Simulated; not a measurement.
Neutral rutherfordium inside a hard spherical wall (all orbitals vanish at R), configuration held at [Rn] 5f14 6d2 7s2 and not refilled when levels cross. Method: scalar-relativistic Kohn-Sham, PBE, spin-polarised, spherical densities, point nucleus; open shells are filled with parallel spins first (spin-orbit coupling, left out, can overturn this in heavy ions); computed with a radial shooting solver on a logarithmic mesh with Libxc functionals. Eigenvalues in eV for spin up, with the zero of energy where the potential of the charges vanishes at infinity; a dash marks a level that is unbound or too diffuse for the functional's potential to be trusted. A positive occupied level is held by the wall or, in an anion where self-interaction has pushed it up, behind a barrier. The pressure on the wall is -dE/dV.

[
 {"R (bohr)": "free", "E (hartree)": "-38524.8073", "kinetic (hartree)": "48611.139", "e(6p)": "-33.546", "e(5f)": "-17.383", "e(7s)": "-6.228", "e(6d)": "-2.484", "e(7p, empty)": "-1.361", "e(7d, empty)": "-", "pressure (GPa)": "0"},
 {"R (bohr)": "20", "E (hartree)": "-38524.8073", "kinetic (hartree)": "48611.139", "e(6p)": "-33.546", "e(5f)": "-17.383", "e(7s)": "-6.228", "e(6d)": "-2.484", "e(7p, empty)": "-1.360", "e(7d, empty)": "0.683", "pressure (GPa)": "< 0.0001"},
 {"R (bohr)": "8", "E (hartree)": "-38524.7991", "kinetic (hartree)": "48611.202", "e(6p)": "-33.096", "e(5f)": "-16.919", "e(7s)": "-5.904", "e(6d)": "-2.095", "e(7p, empty)": "-0.484", "e(7d, empty)": "5.521", "pressure (GPa)": "0.318"},
 {"R (bohr)": "7", "E (hartree)": "-38524.7833", "kinetic (hartree)": "48611.306", "e(6p)": "-32.589", "e(5f)": "-16.393", "e(7s)": "-5.497", "e(6d)": "-1.642", "e(7p, empty)": "0.391", "e(7d, empty)": "8.065", "pressure (GPa)": "1.23"},
 {"R (bohr)": "6", "E (hartree)": "-38524.7360", "kinetic (hartree)": "48611.575", "e(6p)": "-31.562", "e(5f)": "-15.315", "e(7s)": "-4.541", "e(6d)": "-0.674", "e(7p, empty)": "2.283", "e(7d, empty)": "12.593", "pressure (GPa)": "5.11"},
 {"R (bohr)": "4", "E (hartree)": "-38524.0721", "kinetic (hartree)": "48614.552", "e(6p)": "-25.715", "e(5f)": "-8.900", "e(7s)": "4.460", "e(6d)": "6.251", "e(7p, empty)": "18.110", "e(7d, empty)": "40.704", "pressure (GPa)": "139"},
 {"R (bohr)": "2.5", "E (hartree)": "-38517.0661", "kinetic (hartree)": "48644.118", "e(6p)": "-1.776", "e(5f)": "16.913", "e(7s)": "65.752", "e(6d)": "41.269", "e(7p, empty)": "105.73", "e(7d, empty)": "157.74", "pressure (GPa)": "5700"}
]

Cost: 7 timed runs behind this needed 0.38 to 0.45 s of wall time each (median 0.43 s), on one thread (processor not recorded).
